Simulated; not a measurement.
Rf4.25+, 99.75 electrons, occupied as [Hg] 5f14 7s(up 0.5, down 0.5) 6p(up 2.75, down 2) (fractional occupations, a model configuration).

All-electron calculation, scalar-relativistic Kohn-Sham, PBEsol, spin-polarised, spherical densities, finite nucleus; Fermi nuclear charge, rms radius 5.95 fm (estimated from 0.836 A^(1/3) + 0.57 fm). Program: a radial shooting solver on a logarithmic mesh with Libxc functionals.

Energy parts (hartree):
part                       energy
total                 -38447.3428
kinetic                48079.8158
electron-nucleus      -99796.4793
Hartree                13851.7113
exchange-correlation    -582.3906

Orbitals (lengths in bohr, moments of r in powers of bohr; r(90%) holds 90 % of the orbital's charge):
orbital  occ.  eigenvalue (hartree)   <1/r>      <r^2>      <r>  r(90%)
1s up       1             -5793.373   156.2  0.0001812  0.01124  0.0212
1s down     1             -5793.372   156.2  0.0001812  0.01124  0.0212
2s up       1             -1139.915   36.91   0.002661  0.04713  0.0742
2s down     1             -1139.914   36.91   0.002661  0.04713  0.0742
2p up       3             -898.8067   28.35   0.002577  0.04577  0.0752
2p down     3             -898.8054   28.35   0.002577  0.04577  0.0752
3s up       1             -300.0193   13.39    0.01714   0.1222   0.180
3s down     1             -300.0185   13.39    0.01714   0.1222   0.180
3p up       3             -234.8613   11.04    0.01950   0.1295   0.194
3p down     3             -234.8605   11.04    0.01950   0.1295   0.194
3d up       5             -188.8031   10.07    0.01646   0.1187   0.184
3d down     5             -188.8022   10.07    0.01646   0.1187   0.184
4s up       1             -83.03423   5.874    0.07721   0.2616   0.374
4s down     1             -83.03281   5.874    0.07721   0.2616   0.374
4p up       3             -61.86836   4.962    0.09390   0.2876   0.414
4p down     3             -61.86686   4.962    0.09390   0.2876   0.414
4d up       5             -44.31717   4.466     0.1013   0.2970   0.437
4d down     5             -44.31557   4.466     0.1013   0.2970   0.437
4f up       7             -27.02767   4.123    0.09407   0.2851   0.436
4f down     7             -27.02617   4.123    0.09407   0.2851   0.436
5s up       1             -21.02021   2.746     0.3084   0.5252   0.739
5s down     1             -21.01732   2.746     0.3084   0.5252   0.739
5p up       3             -14.13841   2.303     0.4038   0.5998   0.851
5p down     3             -14.13577   2.303     0.4037   0.5997   0.851
5d up       5              -8.00517   1.943     0.5374   0.6881   0.997
5d down     5              -8.00130   1.943     0.5369   0.6878   0.996
5f up       7              -2.41047   1.425      1.005   0.9202    1.43
5f down     7              -2.40017   1.429      1.000   0.9179    1.43
6s up       1              -4.60157   1.184      1.421    1.129    1.60
6s down     1              -4.58271   1.186      1.418    1.128    1.59
6p up    2.75              -2.93365  0.9252      2.187    1.399    2.00
6p down     2              -2.91097  0.9252      2.190    1.400    2.00
7s up     0.5              -1.50115  0.5137      6.856    2.488    3.49
7s down   0.5              -1.49293  0.5110      6.907    2.498    3.50

The highest occupied level is 7s down at -40.625 eV. The density falls to 0.001 e/bohr^3 at r = 3.61 bohr. The electron density at the nucleus is 1.948e+07 e/bohr^3 (large components only). Spin moment in Bohr magnetons: 0.75. The spin density at the nucleus is -14.01 e/bohr^3 (1s -3.53, 2s 1.29, 3s 1.42, 4s 0.23, 5s 1.96, 6s -23.30, 7s 7.92). Summed over all electrons, <r^2> = 45.94 bohr^2, which gives a Langevin (diamagnetic) susceptibility term of -36.4 x 10^-6 cm^3/mol.

Time and hardware: the calculation behind this took 0.39 s of wall time on one thread (processor not recorded).
